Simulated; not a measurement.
Born–Oppenheimer molecular dynamics of ClH₅InNOSi (10 atoms, charge 0, multiplicity 1). It starts at the highest image of a converged band. Of that band: Neighbouring images differ by up to 1.6 eV, so the band resolves the path poorly. A vibrational analysis at the climbing image gives one clearly imaginary mode, 1520i cm⁻¹: a first-order saddle point.

Computed with an electronic-structure code, RKS PBE0-D4/def2-SVP.

- ensemble: NVE (velocity Verlet)
- time step: 0.5 fs
- steps asked: 200
- starting velocities drawn for: 300 K
- seed: 4037

Frames 5 fs apart, positions in Å, forces in eV/Å.

Velocities at 20 fs (Å/ps):

```
N 1.39 -2.09 7.11
In 0.14 0.19 -2.00
Cl 0.07 1.15 2.11
O -1.96 -0.45 -0.24
Si -0.95 -2.39 1.12
H -9.93 7.66 -3.71
H 11.27 -9.58 5.11
H -11.33 19.15 -0.67
H 8.51 16.05 5.03
H 21.11 7.11 21.41
```

```xyz
10
Properties=species:S:1:pos:R:3:forces:R:3 time_fs=20 energy_less_start_eV=0.104 T=200
N -1.561 1.500 1.723 -0.26 0.11 0.51
In -0.052 0.952 0.513 -0.69 -1.13 0.14
Cl 1.667 2.328 -0.041 0.89 0.67 -0.41
O -0.115 -0.940 -0.368 0.03 -0.01 -0.12
Si 0.830 -1.936 -1.561 0.77 -0.27 -0.56
H -1.376 2.388 2.190 -0.02 0.02 -0.04
H -1.747 0.819 2.463 -0.10 0.02 -0.20
H -0.679 -1.872 -0.799 0.00 0.60 0.31
H 2.126 -2.418 -0.897 -0.31 0.19 -0.02
H 1.420 -1.014 -2.651 -0.31 -0.19 0.40
10
Properties=species:S:1:pos:R:3:forces:R:3 time_fs=25 energy_less_start_eV=-0.131 T=427
N -1.555 1.490 1.761 0.07 -0.03 -0.43
In -0.052 0.952 0.504 -0.98 -0.58 0.49
Cl 1.670 2.336 -0.032 0.78 0.54 -0.39
O -0.126 -0.943 -0.370 0.09 0.04 -0.07
Si 0.829 -1.950 -1.558 1.16 -0.97 -0.93
H -1.428 2.413 2.172 0.03 -0.11 0.19
H -1.704 0.785 2.475 -0.17 0.06 0.24
H -0.743 -1.680 -0.741 -0.74 0.71 0.75
H 2.131 -2.322 -0.868 -0.10 0.02 0.26
H 1.489 -0.988 -2.513 -0.14 0.33 -0.10
10
Properties=species:S:1:pos:R:3:forces:R:3 time_fs=30 energy_less_start_eV=-0.582 T=861
N -1.549 1.479 1.794 0.14 -0.35 -0.37
In -0.054 0.951 0.495 -0.81 -0.06 0.73
Cl 1.678 2.347 -0.026 0.55 0.36 -0.31
O -0.131 -0.943 -0.372 -1.28 -0.29 -0.09
Si 0.838 -1.971 -1.563 0.49 -0.78 -0.78
H -1.472 2.414 2.192 0.11 -0.15 0.11
H -1.696 0.777 2.521 -0.08 0.27 -0.02
H -1.012 -1.375 -0.549 0.98 0.77 0.48
H 2.110 -2.219 -0.780 0.03 -0.04 0.35
H 1.520 -0.895 -2.386 -0.14 0.28 -0.10
10
Properties=species:S:1:pos:R:3:forces:R:3 time_fs=35 energy_less_start_eV=-0.469 T=752
N -1.540 1.462 1.819 0.11 -0.21 -0.38
In -0.058 0.949 0.488 0.00 0.50 0.92
Cl 1.691 2.361 -0.021 0.24 0.17 -0.21
O -0.153 -0.941 -0.372 -0.80 1.07 0.80
Si 0.852 -1.999 -1.574 0.81 0.18 -0.36
H -1.490 2.390 2.235 0.22 0.12 -0.15
H -1.709 0.808 2.577 -0.02 -0.24 -0.02
H -1.118 -0.994 -0.296 0.23 -1.12 -0.62
H 2.083 -2.124 -0.622 -0.42 -0.02 -0.14
H 1.512 -0.751 -2.278 -0.35 -0.46 0.17
10
Properties=species:S:1:pos:R:3:forces:R:3 time_fs=40 energy_less_start_eV=-0.097 T=395
N -1.530 1.442 1.840 0.09 -0.11 -0.15
In -0.062 0.949 0.483 0.70 0.91 0.95
Cl 1.704 2.376 -0.018 -0.07 -0.02 -0.12
O -0.188 -0.926 -0.362 -2.16 1.49 1.31
Si 0.872 -2.026 -1.589 0.27 0.34 0.23
H -1.459 2.378 2.243 0.17 -0.08 -0.24
H -1.723 0.805 2.615 0.12 -0.11 -0.29
H -1.157 -0.814 -0.148 1.00 -2.00 -1.23
H 1.972 -2.038 -0.490 -0.13 -0.17 -0.26
H 1.434 -0.697 -2.145 0.03 -0.25 -0.21
10
Properties=species:S:1:pos:R:3:forces:R:3 time_fs=45 energy_less_start_eV=-0.448 T=733
N -1.517 1.420 1.855 0.34 -0.02 -0.90
In -0.064 0.950 0.479 0.39 0.61 0.76
Cl 1.718 2.391 -0.016 -0.33 -0.24 -0.04
O -0.241 -0.893 -0.337 0.28 0.30 -0.06
Si 0.894 -2.049 -1.601 -0.51 0.33 0.63
H -1.392 2.362 2.210 -0.02 0.03 0.24
H -1.716 0.768 2.605 0.07 -0.08 0.08
H -1.167 -1.051 -0.231 -1.09 -0.91 -0.21
H 1.836 -1.994 -0.410 0.47 -0.29 0.00
H 1.361 -0.693 -2.060 0.40 0.27 -0.50
10
Properties=species:S:1:pos:R:3:forces:R:3 time_fs=50 energy_less_start_eV=-0.282 T=573
N -1.500 1.398 1.857 0.25 0.30 -0.53
In -0.066 0.953 0.478 0.14 0.49 0.56
Cl 1.729 2.404 -0.014 -0.49 -0.41 -0.02
O -0.308 -0.859 -0.311 -2.04 -2.90 -1.30
Si 0.912 -2.069 -1.608 -0.19 1.36 0.91
H -1.329 2.336 2.223 -0.17 -0.26 0.31
H -1.687 0.723 2.596 0.12 0.15 -0.04
H -1.144 -1.442 -0.393 1.76 1.99 0.62
H 1.795 -2.015 -0.345 0.38 -0.27 -0.33
H 1.372 -0.656 -2.079 0.25 -0.44 -0.18
10
Properties=species:S:1:pos:R:3:forces:R:3 time_fs=55 energy_less_start_eV=-0.118 T=414
N -1.478 1.381 1.850 -0.11 0.36 0.12
In -0.067 0.957 0.477 0.37 0.17 0.17
Cl 1.737 2.415 -0.012 -0.59 -0.54 -0.04
O -0.390 -0.855 -0.302 2.14 0.36 -0.94
Si 0.929 -2.079 -1.608 -0.10 1.18 0.81
H -1.300 2.272 2.306 -0.03 0.10 0.07
H -1.634 0.695 2.584 0.01 -0.20 -0.11
H -0.955 -1.579 -0.449 -1.99 -0.93 0.28
H 1.842 -2.096 -0.352 0.15 -0.06 -0.41
H 1.444 -0.707 -2.144 0.14 -0.43 0.05
10
Properties=species:S:1:pos:R:3:forces:R:3 time_fs=60 energy_less_start_eV=-0.127 T=422
N -1.458 1.370 1.845 -0.39 0.40 0.98
In -0.068 0.961 0.477 0.57 -0.08 -0.19
Cl 1.741 2.422 -0.011 -0.60 -0.60 -0.07
O -0.453 -0.862 -0.309 0.90 -1.48 -1.27
Si 0.945 -2.079 -1.601 -0.86 0.09 0.54
H -1.281 2.212 2.401 0.02 -0.01 -0.27
H -1.578 0.630 2.541 -0.10 -0.14 -0.27
H -1.013 -1.669 -0.396 0.04 1.33 0.54
H 1.931 -2.192 -0.446 0.19 0.12 0.08
H 1.555 -0.844 -2.207 0.23 0.39 -0.06
10
Properties=species:S:1:pos:R:3:forces:R:3 time_fs=65 energy_less_start_eV=-0.203 T=495
N -1.445 1.365 1.855 -0.43 -0.15 0.46
In -0.067 0.965 0.476 0.57 -0.24 -0.47
Cl 1.741 2.425 -0.010 -0.58 -0.61 -0.07
O -0.496 -0.882 -0.336 1.20 -0.63 -0.81
Si 0.953 -2.077 -1.589 -0.58 -0.08 0.10
H -1.255 2.163 2.452 0.06 0.11 0.12
H -1.548 0.536 2.444 -0.24 0.17 0.07
H -1.171 -1.585 -0.214 0.41 1.00 0.15
H 2.057 -2.260 -0.531 -0.15 0.24 0.18
H 1.707 -0.914 -2.271 -0.26 0.18 0.29
10
Properties=species:S:1:pos:R:3:forces:R:3 time_fs=70 energy_less_start_eV=-0.142 T=436
N -1.438 1.358 1.874 -0.22 0.01 0.11
In -0.065 0.968 0.475 0.51 -0.33 -0.61
Cl 1.737 2.423 -0.009 -0.49 -0.52 -0.07
O -0.519 -0.904 -0.372 1.85 1.08 -0.36
Si 0.957 -2.076 -1.576 -0.04 -0.27 -0.14
H -1.219 2.121 2.515 -0.02 -0.25 0.07
H -1.573 0.476 2.365 -0.29 0.25 0.42
H -1.284 -1.365 -0.021 -0.13 -0.26 -0.01
H 2.147 -2.273 -0.577 -0.52 0.25 0.16
H 1.800 -0.938 -2.272 -0.64 0.05 0.44
10
Properties=species:S:1:pos:R:3:forces:R:3 time_fs=75 energy_less_start_eV=-0.006 T=307
N -1.436 1.351 1.895 -0.21 -0.29 0.19
In -0.062 0.971 0.472 0.49 -0.37 -0.52
Cl 1.730 2.419 -0.009 -0.37 -0.37 -0.07
O -0.520 -0.917 -0.413 -0.35 1.34 1.36
Si 0.960 -2.078 -1.564 -0.53 -0.76 -0.07
H -1.183 2.039 2.600 0.07 0.04 -0.01
H -1.663 0.475 2.371 -0.17 0.20 0.11
H -1.337 -1.120 0.149 1.64 -0.46 -1.46
H 2.128 -2.230 -0.576 -0.25 0.08 0.46
H 1.754 -0.935 -2.181 -0.31 0.60 0.02
```

Of the whole run (100 fs, mean temperature of the second half 470 K): The conserved energy stayed within 0.21 meV per atom of its start (net change -0.13 meV per atom), so the integration is sound. The kinetic energy rose, since the run started high on the potential surface and went downhill. A run of 0.1 ps of so small a system gives no equilibrium averages. The orbitals stay closed-shell, which can raise the energy where a bond breaks towards radicals; this wasn't checked here.

Run time: 7.7 min on 2 threads of INTEL(R) XEON(R) PLATINUM 8581C CPU @ 2.30GHz (Emerald Rapids), on a shared host, peak memory 0.32 GiB.
